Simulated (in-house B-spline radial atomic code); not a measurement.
Settings and results of a run for Sg IV (Sg3+). Computed with a B-spline radial code for spherical atoms: scalar-relativistic (X2C) PBEsol, spin-polarised, spherical fractional occupations, Fermi nucleus of rms radius 5.96664 fm.

Command:
```bash
python run_scf.py task.json out
```
Settings (nuclear radius in fm, mass in u):
```
Z                106
configuration    [Rn] 5f14 6d3
hamiltonian      x2c
method           pbesol
spin_polarised   True
nucleus          fermi
rms_radius       5.96664
atomic_mass      269.12849
speed_of_light   137.035999084
```

Output (hartree, bohr):
```
 radial grid: 77 intervals, B-splines of order 8, outer radius 51.8919 bohr

 iter        energy (Eh)    residual
    1      -40515.533566    2.59e+00
    2      -40520.388172    3.00e-01
    3      -40520.917847    1.08e-01
    4      -40520.963521    4.25e-02
    5      -40520.967303    9.86e-03
    6      -40520.968000    1.93e-03
    7      -40520.968027    4.25e-05
    8      -40520.968027    3.14e-05
    9      -40520.968027    1.65e-06
   10      -40520.968027    2.39e-07

 total energy                    -40520.96803
 kinetic                           54715.7372
 electron-nucleus                -109306.9039
 Hartree                           14700.8958
 exchange-correlation               -630.6971

 orbital      occ     eigenvalue          <r>       <r^2>       <1/r>       r_max
 1s up      1.000     -6053.3822   0.00984488  0.00014513     198.786    0.004934
 1s down    1.000     -6053.3824   0.00984488  0.00014513     198.786    0.004934
 2s up      1.000     -1199.7084    0.0443955  0.00241618     48.9764     0.03788
 2s down    1.000     -1199.7056    0.0443955  0.00241617     48.9765     0.03788
 2p up      3.000      -948.8190    0.0435409    0.002351     30.2647     0.03318
 2p down    3.000      -948.8165    0.0435409  0.00235099     30.2647     0.03318
 3s up      1.000      -317.0554     0.117542   0.0159993     16.6797      0.1096
 3s down    1.000      -317.0546     0.117542   0.0159993     16.6797      0.1096
 3p up      3.000      -249.2596     0.124576   0.0181518     11.8316      0.1152
 3p down    3.000      -249.2588     0.124576   0.0181518     11.8316      0.1152
 3d up      5.000      -197.7381     0.115805   0.0156729     10.3429     0.09557
 3d down    5.000      -197.7364     0.115806   0.0156729     10.3428     0.09557
 4s up      1.000       -88.1890     0.252893   0.0724297     6.92233      0.2432
 4s down    1.000       -88.1869     0.252894   0.0724298     6.92227      0.2432
 4p up      3.000       -66.0483     0.277478   0.0876307     5.28341      0.2654
 4p down    3.000       -66.0464     0.277477   0.0876295     5.28339      0.2654
 4d up      5.000       -46.7086     0.288742   0.0958988     4.61868      0.2698
 4d down    5.000       -46.7063     0.288739   0.0958963      4.6187      0.2698
 5s up      1.000       -22.1486     0.506612    0.287321     3.10418      0.4889
 5s down    1.000       -22.1437     0.506632    0.287344     3.10409      0.4889
 5p up      3.000       -14.8511     0.575932    0.372651      2.4462      0.5491
 5p down    3.000       -14.8469     0.575956    0.372666     2.44599      0.5491
 4f up      7.000       -28.7502     0.276585   0.0884604      4.2457      0.2285
 4f down    7.000       -28.7481     0.276579   0.0884559     4.24577      0.2285
 5d up      5.000        -8.0837     0.662725    0.498522     2.02921      0.6118
 5d down    5.000        -8.0796     0.662494    0.498056     2.02955      0.6118
 6s up      1.000        -4.3350      1.08522     1.31434     1.29153       1.002
 6s down    1.000        -4.3072      1.07961     1.30011     1.29958      0.9998
 6p up      3.000        -2.5492       1.3537     2.05461    0.966791       1.212
 6p down    3.000        -2.4936      1.34103     2.01639    0.978004       1.205
 5f up      7.000        -2.1097     0.865146    0.888062     1.51792      0.7051
 5f down    7.000        -2.0957      0.85866    0.872163     1.52609      0.7046
 6d up      3.000        -1.1015      1.97377     4.42857    0.639287        1.67
```

Run time, properties included: 0.73 s on 1 thread of Arm Neoverse N1, with other jobs on the host.

One-electron X2C: radii and densities carry no picture-change correction, so inner-shell <1/r> comes out high (for 1s by about 2 % at Z = 33, 5 % at 54, 10 % at 75, 30 % at 118) and <r> low.
